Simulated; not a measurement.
(MeBe-mu-F)2 (C₂H₆Be₂F₂). The state is a triplet with charge 0. Geometry r2SCAN-D4/def2-SVP, that of the neutral singlet; atoms count from 1.

```tsv
atom	x (Å)	y (Å)	z (Å)
Be1	-0.065	1.121	0.210
C2	-0.190	2.775	0.476
F3	-0.373	-0.204	1.042
Be4	0.092	-1.126	-0.175
C5	0.191	-2.775	-0.473
F6	0.404	0.201	-1.007
H7	-0.316	3.033	1.541
H8	-1.057	3.211	-0.055
H9	0.692	3.329	0.109
H10	-0.677	-3.139	-1.055
H11	1.083	-3.047	-1.065
H12	0.217	-3.379	0.451
```

At PBE0-D4/def2-TZVP a singlet of charge 0 lies 6.95 eV below the triplet at the same geometry.

**Question.** Estimate the Mulliken populations from the PBE0/def2-TZVP orbitals of the program.

**Answer.** 
```tsv
atom	charge (e)	spin (α − β)
Be1	0.40	0.01
C2	-0.42	0.02
F3	-0.24	0.00
Be4	-0.21	1.18
C5	-0.24	0.72
F6	-0.25	0.00
H7	0.13	0.00
H8	0.12	0.00
H9	0.13	0.00
H10	0.18	0.07
H11	0.21	0.00
H12	0.20	0.00
```
Mulliken values and Mayer orders depend strongly on the basis.

**Question.** Where does the spin sit?

**Answer.** Summed by element: Be 1.19, C 0.74, F 0.00, H 0.07, of 2 unpaired in all. Largest on single atoms: Be4 1.18, C5 0.72, H10 0.07.

**Question.** And the Mayer bond orders between bonded heavy atoms (over 0.3)?

**Answer.** Be1–C2 0.92 (1.68 Å); Be1–F3 0.62 (1.60 Å); Be1–F6 0.62 (1.60 Å); F3–Be4 0.56 (1.60 Å); Be4–C5 0.74 (1.68 Å); Be4–F6 0.56 (1.60 Å).
